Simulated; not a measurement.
CH6BClOSi can be A, `CB(Cl)O[SiH3]`, or B, `BOC[SiH2]Cl`.

Isolated molecules relaxed with PBE0-D4/def2-TZVP; ΔE leaves out vibrations. CBS: MP2 limit from def2 TZ/QZ plus the TZ coupled-cluster correction, frozen cores. Functionals use def2-TZVPP. B3LYP here is the variant with VWN-RPA as its local correlation; programs differ in this. Each species was taken in one conformer, which may not be the lowest.

Which is lower in electronic energy at CCSD(T)/CBS, and by how much? (Best estimate.)

Computed: A, by 205.2 kJ/mol.

Give E(B) − E(A) in kJ/mol with B3LYP, r2SCAN-D4, ωB97M-V, HF/def2-TZVPP, CCSD/def2-TZVPP, B2PLYP, PBE-D4. (Best estimate.)

The calculation gave: B3LYP 199.2, r2SCAN-D4 209.3, ωB97M-V 203.5, HF/def2-TZVPP 208.2, CCSD/def2-TZVPP 206.6, B2PLYP 204.2, PBE-D4 195.0. None reverses the order clearly.

Largest T1 diagnostic: 0.013.

From PBE to PBE0 (25 % exact exchange), in def2-TZVPP and without D4, E(B) − E(A) moves by +6.4 kJ/mol.

Wall times of runs on species here (11 atoms): PBE-D4/def2-TZVPP single point (2 runs), 2.1 to 2.9 s each; PBE0-D4/def2-TZVP vibrational analysis, 2.5 min. They ran on 4 threads of Arm Neoverse V2 (where recorded). Some hosts were shared with other jobs. The program was a development build.
